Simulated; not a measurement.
The radon ion Rn+, configuration [Hg] 6p5 (the NIST ground configuration). Method: scalar-relativistic Kohn-Sham, BLYP, spin-polarised, spherical densities, finite nucleus; open shells are filled with parallel spins first (spin-orbit coupling, left out, can overturn this in heavy ions); Fermi nuclear charge, rms radius 5.6915 fm; computed with a radial shooting solver on a logarithmic mesh with Libxc functionals.

Normalised radial functions P(r) = r R(r), r in bohr:

r	5p down	6s down
0.001941	0.0110	0.0703
0.003062	0.0229	0.0884
0.004793	0.0461	0.1018
0.007562	0.0909	0.0997
0.01184	0.1660	0.0651
0.01867	0.2722	-0.0169
0.02923	0.3541	-0.1209
0.04575	0.2741	-0.1503
0.07218	-0.1078	0.0152
0.113	-0.4900	0.2193
0.1782	-0.0977	0.0123
0.279	0.6929	-0.3146
0.4402	0.0709	0.1391
0.689	-1.1778	0.4299
1.078	-0.9649	-0.3905
1.701	-0.2258	-0.8757
2.663	-0.0143	-0.4543
4.201	-0.0001	-0.0775
6.576	0.0000	-0.0034

5p down: eigenvalue -136.90 eV, 3 radial nodes at r = 0.0652, 0.187, 0.450 bohr, <r> = 0.870 bohr, 90 % of the charge inside 1.25 bohr. 6s down: eigenvalue -30.321 eV, 5 radial nodes at r = 0.0173, 0.0702, 0.181, 0.402, 0.904 bohr, <r> = 1.83 bohr, 90 % of the charge inside 2.64 bohr.

The run behind this needed 0.39 s (wall time) on one thread (processor not recorded).
